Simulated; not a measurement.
Ac+, configuration [Rn] 7s2 (the NIST ground configuration). Method: scalar-relativistic Kohn-Sham, LDA (Slater exchange, VWN5 correlation), spin-polarised, spherical densities, finite nucleus; Fermi nuclear charge, rms radius 5.6697 fm; computed with a radial shooting solver on a logarithmic mesh with Libxc functionals.

Normalised radial functions P(r) = r R(r), r in bohr:

| r | 6p |
|---|---|
| 0.001061 | 0.0020 |
| 0.001715 | 0.0043 |
| 0.00275 | 0.0091 |
| 0.004444 | 0.0192 |
| 0.007124 | 0.0386 |
| 0.01151 | 0.0732 |
| 0.01846 | 0.1205 |
| 0.02983 | 0.1528 |
| 0.04782 | 0.0950 |
| 0.07728 | -0.1000 |
| 0.1239 | -0.2036 |
| 0.2002 | 0.1098 |
| 0.321 | 0.2603 |
| 0.5146 | -0.3059 |
| 0.8317 | -0.2420 |
| 1.333 | 0.6526 |
| 2.155 | 0.7448 |
| 3.455 | 0.2396 |
| 5.583 | 0.0201 |
| 8.951 | 0.0003 |

6p: eigenvalue -27.210 eV, 4 radial nodes at r = 0.0622, 0.177, 0.411, 0.950 bohr, <r> = 1.96 bohr, 90 % of the charge inside 2.82 bohr.

Cost: the calculation behind this took 0.33 s on one thread (processor not recorded).
